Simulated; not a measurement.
Species: the uranium ion U47+. Configuration: [Kr] 4d9 (the NIST ground configuration).

All-electron calculation, non-relativistic Kohn-Sham, PBE, spin-polarised, spherical densities, point nucleus; open shells are filled with parallel spins first (spin-orbit coupling, left out, can overturn this in heavy ions); relativity is left out, which matters for an element this heavy. Program: a radial shooting solver on a logarithmic mesh with Libxc functionals.

Energy parts (hartree):
part                       energy
total                 -24204.7258
kinetic                24202.0389
electron-nucleus      -53500.3941
Hartree                 5437.6000
exchange-correlation    -343.9707

Orbitals (lengths in bohr, moments of r in powers of bohr):
| orbital | occ. | eigenvalue (hartree) | <r^4> |
|---|---|---|---|
| 1s up | 1 | -3771.904 | 3.278e-07 |
| 1s down | 1 | -3771.903 | 3.278e-07 |
| 2s up | 1 | -720.6296 | 0.00005127 |
| 2s down | 1 | -720.5712 | 0.00005127 |
| 2p up | 3 | -699.7627 | 0.00003179 |
| 2p down | 3 | -699.7176 | 0.00003179 |
| 3s up | 1 | -239.7519 | 0.001566 |
| 3s down | 1 | -239.7218 | 0.001565 |
| 3p up | 3 | -229.8499 | 0.001352 |
| 3p down | 3 | -229.8206 | 0.001351 |
| 3d up | 5 | -211.5197 | 0.0008557 |
| 3d down | 5 | -211.4769 | 0.0008553 |
| 4s up | 1 | -109.4056 | 0.02230 |
| 4s down | 1 | -109.3041 | 0.02232 |
| 4p up | 3 | -104.8417 | 0.02185 |
| 4p down | 3 | -104.7385 | 0.02188 |
| 4d up | 5 | -96.60934 | 0.01998 |
| 4d down | 4 | -96.50188 | 0.02000 |
| 5s up | 0 | -62.39663 | 0.1818 |
| 5s down | 0 | -62.35608 | 0.1821 |
| 5p up | 0 | -60.16714 | 0.1870 |
| 5p down | 0 | -60.12672 | 0.1873 |

The highest occupied level is 4d down at -2625.9 eV. The electron density at the nucleus is 5.621e+05 e/bohr^3. Spin moment in Bohr magnetons: 1.

Run time: the run behind this took 0.15 s of wall time on one thread (processor not recorded).
